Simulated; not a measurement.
# Worked example: the barrier

An elementary step of C2H7BO, singlet (C₂H₇BO ([CH3][B]([CH3])[OH]) → CH₃BO ([CH3][B][O]) + CH₄; bonds formed: C2–H4; bonds broken: B1–C2, O3–H4). “Start” is the structure reached by relaxing down from the saddle towards the reactants; PBE0-D4/def2-TZVP structures. The saddle:

```xyz
11
angstrom
B -0.4617 0.0779 -0.5513
C 0.8740 0.9817 0.3669
O -0.8860 0.8551 -1.4869
H 0.1027 1.3045 -0.6763
C -0.7190 -1.3470 0.0248
H 1.7026 0.2833 0.2586
H 0.4704 0.9700 1.3784
H 1.2752 1.9898 0.1900
H -1.0071 -1.3138 1.0790
H 0.1722 -1.9769 -0.0445
H -1.5232 -1.8245 -0.5389
```

Program: an electronic-structure code. Basis: def2-TZVPP and def2-QZVPP. Cores are frozen in the correlated methods.

Energies in eV:

| quantity | saddle | start |
| --- | --- | --- |
| Hartree–Fock, triple zeta (X = 3) | -4881.25158 | -4884.60735 |
| Hartree–Fock, quadruple zeta (X = 4) | -4881.49193 | -4884.84380 |
| MP2 correlation, X = 3 | -19.79258 | -19.02459 |
| MP2 correlation, X = 4 | -21.10630 | -20.34077 |
| CCSD(T) correlation, X = 3 | -21.42628 | -20.77261 |

Work out the barrier at the basis limit: extrapolate Hartree–Fock as E(X) = E∞ + A exp(−7.88 √X) and the MP2 correlation as E(X) = E∞ + B X^−2.97 (the exponents that Neese and Valeev fitted for def2-TZVPP and QZVPP), then add CCSD(T) − MP2 in triple zeta.

Each step is linear, so take the differences first (saddle − start): Hartree–Fock 3.35577 (X = 3) and 3.35187 (X = 4); MP2 correlation -0.76799 and -0.76553; CCSD(T) correlation -0.65367.
Two points give E∞ = E(4) + w [E(4) − E(3)], with w = 1/(exp(7.88 (2 − √3)) − 1) = 0.1377 for Hartree–Fock and w = 1/((4/3)^2.97 − 1) = 0.7407 for the correlation.
Hartree–Fock: 3.35187 + 0.1377 × (-0.00390) = 3.3513 eV.
MP2 correlation: -0.76553 + 0.7407 × 0.00246 = -0.7637 eV.
CCSD(T) − MP2: -0.65367 − (-0.76799) = 0.1143 eV.
Sum: 3.3513 + (-0.7637) + 0.1143 = 2.7019 eV, or 62.31 kcal/mol. Plain CCSD(T) in triple zeta gives 2.7021 eV, so the larger basis shifts the result by -0.0002 eV.

No T1 diagnostic of these runs exceeds 0.015.

Labels in which every atom is bracketed show which atoms are joined, not bond orders.

For scale, one of the runs: CCSD(T)/def2-TZVPP, 222 basis functions, launched by `dft run in.yaml --threads 4 --pin off --events-out ev --progress --plain --max-ram 9574MiB`. The run took 96 s on 4 CPU threads of an Intel Xeon (shared host), with 3.7 GiB of host memory at its peak.
